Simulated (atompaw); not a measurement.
Cutoff test, Ni, PAW (atompaw)

| Quantity | Value |
| --- | --- |
| Element | nickel |
| Generator | atompaw 4.2.0.5 |
| Type | PAW |
| Functional | PBE |
| Relativity | scalar-relativistic |
| Frozen core | [Ne] |
| Valence charge | 18 |
| Reference configuration | 3s2 3p6 3d8 4s1 4p1 |
| Partial waves | 3s (bound): rc 1.30 bohr; 4s (bound): rc 1.75 bohr; 3p (bound): rc 1.30 bohr; 4p (bound): rc 1.50 bohr; 3d (bound): rc 1.75 bohr; 3d channel at 0.75 Ry: rc 1.75 bohr |
| Local potential | bessel scheme, radius 1.35 bohr |
| Core correction | smooth core density matched at 1.05 bohr |
| Augmentation charge | gaussian compensation charge, radius 1.25 bohr; PAW radius 1.75 bohr; waves and projectors: custom rrkj gramschmidtortho |

The pseudo-atom Hamiltonian at the reference potential is diagonalised in spherical Bessel functions j_l(qr) that vanish at 20 bohr, with q² up to the cutoff. All-electron valence levels (Ry): 3s -8.3086, 4s -0.5059, 3p -5.3932, 4p -0.1555, 3d -0.7946.

**Question.** How do the lowest levels (Ry) of each channel move with the cutoff, and are there ghosts?

**Answer.**

```tsv
cutoff (Ry)	s #1	s #2	s #3	p #1	p #2	d #1	d #2	f #1	Σ f·Δε (mRy)
8	-4.5548	-0.4862	-0.0272	-3.9881	-0.0734	-0.2416	0.0412	0.0933	20464.6
15	-7.7335	-0.5056	-0.0292	-5.0849	-0.0990	-0.6690	0.0380	0.0933	4061.9
21	-8.2263	-0.5057	-0.0292	-5.2685	-0.1065	-0.7703	0.0376	0.0933	1156.6
35	-8.3073	-0.5059	-0.0293	-5.3789	-0.1222	-0.7939	0.0373	0.0933	127.5
50	-8.3080	-0.5059	-0.0293	-5.3919	-0.1481	-0.7944	0.0371	0.0933	17.9
70	-8.3085	-0.5059	-0.0293	-5.3926	-0.1547	-0.7946	0.0370	0.0933	5.2
90	-8.3085	-0.5059	-0.0293	-5.3931	-0.1552	-0.7946	0.0370	0.0933	1.1
120	-8.3086	-0.5059	-0.0293	-5.3932	-0.1554	-0.7946	0.0370	0.0933	0.5
400	-8.3086	-0.5059	-0.0293	-5.3932	-0.1555	-0.7946	0.0370	0.0933	0.0
```

Result: no extra level below or beside the all-electron valence levels (s, p, d, f tested); 10 mRy is reached at 60 Ry and 1 mRy at 100 Ry.

The atompaw run behind this needed 7.5 s on one thread (processor not recorded).
